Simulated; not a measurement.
All-electron atom: the bohrium ion Bh2.1+ in [Rn] 5f14 6d4 7s0.9 (fractional occupations, a model configuration). Calculated with a radial shooting solver on a logarithmic mesh with Libxc functionals: Dirac Kohn-Sham, PBE, spin-unpolarised, spherical densities, finite nucleus; open shells are shared between the two j in proportion to 2j + 1; Fermi nuclear charge, rms radius 5.97 fm (estimated from 0.836 A^(1/3) + 0.57 fm). Some entries of the table are withheld. Estimate them.

orbital  occ.  eigenvalue (Ry)  r(max) (bohr)
1s1/2       2        -12440.87       0.005945
2s1/2       2        -2473.429        0.03779
2p1/2       2        -2404.329        0.02538
2p3/2       4        -1787.642        0.03652
3s1/2       2        -654.6021         0.1081
3p1/2       2        -621.3714        0.09875
3p3/2       4        -473.8499         0.1204
3d3/2       4        -421.7391        0.09142
3d5/2       6        -395.1102        0.09685
4s1/2       2        -182.5993         0.2393
4p1/2       2              (1)         0.2338
4p3/2       4              (2)         0.2739
4d3/2       4        -100.4112         0.2601
4d5/2       6        -93.43830         0.2707
4f5/2       6        -60.56429            (3)
4f7/2       8        -58.55437            (4)
5s1/2       2        -45.80730         0.4805
5p1/2       2        -38.88312         0.4868
5p3/2       4        -27.55369         0.5641
5d3/2       4        -17.44932         0.5883
5d5/2       6        -15.80803         0.6112
6s1/2       2         -8.55177         0.9782
6p1/2       2         -6.26255          1.040
5f5/2       6         -4.23557         0.6805
6p3/2       4         -4.21509          1.244
5f7/2       8         -3.93498         0.6946
6d3/2     1.6         -1.74218          1.567
7s1/2     0.9         -1.73339          2.305
6d5/2     2.4         -1.59443          1.659

Answer. 
(1) 4p1/2 eigenvalue (Ry): -166.6277
(2) 4p3/2 eigenvalue (Ry): -125.3921
(3) 4f5/2 r(max) (bohr): 0.2230
(4) 4f7/2 r(max) (bohr): 0.2275

Cost: the run behind this took 0.21 s of wall time on one thread (processor not recorded).
